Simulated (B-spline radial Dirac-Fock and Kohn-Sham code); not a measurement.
**The free meitnerium atom: differential elastic cross section for electrons at 500 eV**

Calculated with a radial finite-basis atomic code, using relativistic (Dirac) partial waves in the static field of the Dirac-Fock atom with Furness-McCarthy exchange, without polarisation or absorption potentials.

| θ (°) | dσ/dΩ (a₀²/sr) | Sherman function |
| --- | --- | --- |
| 0 | 118 | 0.000 |
| 1 | 116 | 0.000 |
| 2 | 111 | -0.001 |
| 3 | 102 | -0.002 |
| 5 | 79.3 | -0.003 |
| 7 | 55.1 | -0.005 |
| 10 | 26.9 | -0.012 |
| 15 | 6.18 | -0.032 |
| 20 | 2.39 | 0.000 |
| 25 | 2.56 | 0.067 |
| 30 | 2.55 | 0.100 |
| 40 | 0.822 | 0.185 |
| 50 | 0.0538 | -0.805 |
| 60 | 0.803 | -0.095 |
| 70 | 0.895 | 0.002 |
| 80 | 0.213 | 0.123 |
| 90 | 0.0533 | -0.657 |
| 100 | 0.344 | -0.267 |
| 110 | 0.273 | -0.295 |
| 120 | 0.0396 | -0.553 |
| 130 | 0.143 | 0.197 |
| 140 | 0.237 | 0.161 |
| 150 | 0.0376 | 0.350 |
| 160 | 0.170 | -0.099 |
| 170 | 0.944 | -0.023 |
| 180 | 1.44 | 0.000 |

Q: What integrated cross sections go with this distribution?

A: The total elastic cross section is 13.7 a₀², the first transport cross section 3.63 a₀² and the second, weighted with (3/2) sin²θ, 4.99 a₀². The mean deflection is ⟨1 − cos θ⟩ = 0.266, and 9.6 % of the collisions scatter beyond 90°.

On this grid of angles the cross section has minima near 20°, 50°, 90°, 120°, 150°, from interference among the few low partial waves with large phase shifts.

Phase shifts modulo π (rad) for κ = −1 to −5: -1.449, -0.933, -0.230, 0.241, 0.543.
